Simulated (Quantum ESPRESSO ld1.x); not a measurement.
Results of a calculation; reference values are marked as such.
All-electron atom: the francium ion Fr26+ in [Kr] 4d10 4f14 5s1 (the NIST ground configuration). Level of theory: non-relativistic Kohn-Sham, LDA (Slater exchange, VWN5 correlation), spin-unpolarised, spherical densities, point nucleus; relativity is left out, which matters for an element this heavy (ld1.x of Quantum ESPRESSO 7.5).

Radial electron density D(r) = 4 pi r^2 rho(r):

```
   r/bohr * D(r) (the largest magnitude, 158, reaches the edge; | marks zero)
0.0008745 |*
 0.001157 | *
 0.001531 |   *
 0.002009 |     *
 0.002659 |        *
 0.003518 |             *
 0.004655 |                   *
  0.00611 |                          *
 0.008084 |                                 *
   0.0107 |                                     *
  0.01415 |                                      *
  0.01872 |                                    *
  0.02458 |                                   *
  0.03252 |                                         *
  0.04303 |                                                   *
  0.05693 |                                                      *
  0.07473 |                                                *
  0.09887 |                                              *
   0.1308 |                                                   *
   0.1731 |                                             *
   0.2272 |                                 *
   0.3006 |                                   *
   0.3978 |                                *
   0.5263 |              *
   0.6908 |   *
    0.914 |*
    1.209 *
      1.6 *
```

D(r) has 4 maxima, at r = 0.0130, 0.0538, 0.136, 0.334 bohr, and minima at 0.0223, 0.0905, 0.246 bohr, inside which lie 1.92, 11.46, 31.17 electrons.

Cost: the run behind this took 1.5 s of wall time on one thread (processor not recorded).
